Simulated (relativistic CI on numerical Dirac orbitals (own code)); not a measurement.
# Bk11+: q coefficients and field-shift factors

Method of calculation: Dirac-Coulomb-Breit CI, separate exchange-only KLI orbitals for each configuration, derivatives by finite differences, unscaled Slater integrals, QED left out (own radial code, finite nucleus).

Configuration list (outside the closed core [Xe] 4f14 5d10 6s2): 5f4 6p2, 5f2 6p3 7s. The list is cut by size and lacks configurations that can hold low levels.

With x = (α/α₀)² − 1 an excitation energy changes as ω = ω₀ + qx; K = 2q/ω₀ is the relative enhancement. Terms are leading LS components, so labels can repeat. The field-shift factor is F = δν/δ⟨r²⟩ for the transition from the lowest level.

Lowest level 5f4 6p2 5I_4.

```tsv
Level	ω₀ (cm⁻¹)	q (cm⁻¹)	K	F (GHz/fm²)
5f4 6p2 5I_5	11427.8	11410	2	2.79
5f4 6p2 3F_2	17158.8	-2914	-0.34	0.505
5f4 6p2 5I_6	20314.2	15970	1.57	4.69
5f4 6p2 5F_1	24101.1	9962	0.827	3.21
5f4 6p2 3G_4	24948.7	5726	0.459	3.12
5f4 6p2 5I_7	26318.6	14690	1.12	5.47
5f4 6p2 5F_3	28615.0	10450	0.73	3.98
5f4 6p2 5G_2	29259.5	10310	0.705	3.14
5f4 6p2 3K_8	30530.6	12010	0.787	5.63
5f4 6p2 5G_3	30754.6	10010	0.651	3.24
5f4 6p2 7P_2	32099.4	12550	0.782	4.76
5f4 6p2 3K_6	36532.3	16840	0.922	6.71
5f4 6p2 3G_5	37251.3	13490	0.724	5.52
5f4 6p2 3L_7	39248.9	19600	0.999	7.29
5f4 6p2 5F_4	39469.5	19290	0.978	6.1
5f4 6p2 5D_0	42095.9	2308	0.11	1.61
5f4 6p2 3M_8	42500.9	21460	1.01	7.9
5f4 6p2 5G_4	44954.9	21510	0.957	6.71
5f4 6p2 5F_2	46551.9	20790	0.893	7.47
5f4 6p2 3G_3	46983.4	21420	0.912	7.5
5f4 6p2 5F_5	47965.6	24160	1.01	7.31
5f4 6p2 5D_1	49905.0	17130	0.687	5.78
5f4 6p2 3F_2	50392.3	18220	0.723	7.59
```

At this charge energies of transitions that change n are usually good to better than 1 %, and those within a shell (Δn = 0) to a few per cent. Terms inside the open d or f shell come out 10 to 20 % too wide with unscaled integrals. Levels and lines within the n = 5 or 6 shells can be off by up to 10 % or somewhat more, and those that change n by about 2 %, since core polarisation is missing.
